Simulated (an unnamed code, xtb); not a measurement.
Relative energy of two structures of CH3AlSiSn

Structure I is a singlet given by its coordinates and structure II is a singlet given by its coordinates. Both are isolated molecules in the gas phase, relaxed with BLYP-D3(BJ)/def2-SVP.

I (Å):

```yaml
atoms:
  - { symbol: C, position_ang: [1.4703, 1.1629, 0.0713] }
  - { symbol: Al, position_ang: [0.9631, 2.9860, -0.6240] }
  - { symbol: Si, position_ang: [0.1666, 0.3141, -1.1096] }
  - { symbol: Sn, position_ang: [-1.0599, 2.1998, -2.4947] }
  - { symbol: H, position_ang: [1.3487, 0.9559, 1.1547] }
  - { symbol: H, position_ang: [2.4889, 0.8318, -0.2295] }
  - { symbol: H, position_ang: [-1.1674, 1.2216, -0.5968] }
```

Close contacts (Å): C1–Al2 2.02, C1–Si3 1.95, Al2–Sn4 2.87, Si3–Sn4 2.64, C1–H5 1.11, C1–H6 1.11, Si3–H7 1.69, Sn4–H7 2.14.

II (Å):

| atom | x (Å) | y (Å) | z (Å) |
| --- | --- | --- | --- |
| C | 0.3452 | 2.0210 | -1.1311 |
| Al | 1.5080 | 0.4821 | -1.3516 |
| Si | 0.0422 | 1.8113 | 0.6241 |
| Sn | 0.0103 | -0.8052 | 0.5915 |
| H | 2.7926 | 0.3358 | -2.2919 |
| H | -0.0288 | 2.8325 | -1.7827 |
| H | -0.3877 | 2.9895 | 1.4803 |

Close contacts (Å): C1–Al2 1.94, C1–Si3 1.79, Al2–Sn4 2.77, Si3–Sn4 2.62, C1–H6 1.11, Al2–H5 1.60, Si3–H7 1.52.

Task: Estimate which is lower in electronic energy at CCSD(T)/def2-SVP + ΔMP2/def2-TZVPP, and by roughly how much.

Result: The CCSD(T)/def2-SVP + ΔMP2/def2-TZVPP calculation puts structure I lower, by 0.250 eV.

Level by level:

```json
{"level": "BLYP-D3(BJ)/def2-SVP", "geometry": "BLYP-D3(BJ)/def2-SVP", "E(II) − E(I) (eV)": "+0.317", "departure from the last row (eV)": "+0.067", "job, with rough time for the two": "optimisation, 82 s"}
{"level": "HF/def2-SVP", "geometry": "BLYP-D3(BJ)/def2-SVP", "E(II) − E(I) (eV)": "−0.305", "departure from the last row (eV)": "−0.555", "job, with rough time for the two": "part of the CCSD(T) run"}
{"level": "MP2/def2-SVP", "geometry": "BLYP-D3(BJ)/def2-SVP", "E(II) − E(I) (eV)": "+0.126", "departure from the last row (eV)": "−0.124", "job, with rough time for the two": "part of the CCSD(T) run"}
{"level": "CCSD(T)/def2-SVP", "geometry": "BLYP-D3(BJ)/def2-SVP", "E(II) − E(I) (eV)": "+0.177", "departure from the last row (eV)": "−0.072", "job, with rough time for the two": "single point"}
{"level": "CCSD(T)/def2-SVP + ΔMP2/def2-TZVPP", "geometry": "BLYP-D3(BJ)/def2-SVP", "E(II) − E(I) (eV)": "+0.250", "departure from the last row (eV)": "", "job, with rough time for the two": "single point, 47 s"}
```

HF/def2-SVP puts the two in the other order. The largest departure from CCSD(T)/def2-SVP + ΔMP2/def2-TZVPP is that of HF/def2-SVP, 0.555 eV. Levels run at GFN2-xTB geometries aren't shown. The last row adds to CCSD(T) the change of the MP2 difference between the two basis sets, here +0.072 eV.

With harmonic frequencies from BLYP-D3(BJ)/def2-SVP (ideal gas, rigid rotor, one conformer each, 298.15 K, 1 atm): on the last row, ΔE + ΔZPE = +0.167, ΔH = +0.175, ΔG = +0.162 eV.

The T1 diagnostic of structure I is large, so the coupled-cluster value is less sure. The correlated steps freeze 15 core orbitals; the filled d shell of Sn is correlated, in a basis made for valence electrons. Atoms past krypton carry core potentials in the def2 sets and no spin–orbit term is included. Programs: unnamed code; the last row on 1 thread of Arm Neoverse V1 on a shared host.
